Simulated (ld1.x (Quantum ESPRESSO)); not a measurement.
**Configuration tests for neptunium (Np) (TM semilocal)**

| Item | Value |
| --- | --- |
| Element | Np |
| Generator | ld1.x (Quantum ESPRESSO) 7.5 |
| Type | norm-conserving Troullier–Martins (semilocal form) |
| Functional | LDA (PZ) |
| Relativity | scalar-relativistic |
| Frozen core | [Xe] 4f14 5d10 |
| Valence charge | 15 |
| Reference configuration | 5f4 6s2 6p6 6d1 7s0 7p0 (charge +2) |
| Partial waves | 6s (bound): rc 1.55 bohr; 6d (bound): rc 3.40 bohr; 5f (bound): rc 1.00 bohr; 6p (bound): rc 2.15 bohr |
| Local potential | the p channel |
| Core correction | a·sin(br)/r model core, default radius (core density twice the valence density) |

Energies are relative to the spin-unpolarised reference configuration 5f4 6s2 6p6 6d1 7s0 7p0; without spin polarisation the order of configurations can differ from experiment. Spin-polarised rows fill each open shell by Hund’s rule, majority spin first. Not all tests gave a result: 1 of 9 tests not solved or not reliable. Left out of the table: 5f4 6s2 6p6 6d1 7s0 7p1 (solver errors, printed error -2.0 eV).

```tsv
valence configuration	charge	ΔE all-electron (eV)	error AE − PS (meV)
5f4 6s2 6p6 6d1 7s2 7p0	0	-19.605	+161
5f4 6s2 6p6 6d1 7s1 7p0	+1	-12.557	+103
5f4 6s2 6p6 6d0 7s0 7p0	+3	18.575	-14
5f3 6s2 6p6 6d0 7s0 7p0	+4	53.024	+68
5f3 6s2 6p6 6d1 7s2 7p0	+1	-9.842	+315
5f4 6s2 6p6 6d2 7s1 7p0	0	-17.469	+78
5f4 6s2 6p6 6d1 7s0 7p0 (spin-polarised)	+2	-2.438	+216
5f4 6s2 6p6 6d1 7s2 7p0 (spin-polarised)	0	-21.868	+359
```

Cost: the calculation behind this needed 2.9 s on one thread (processor not recorded).
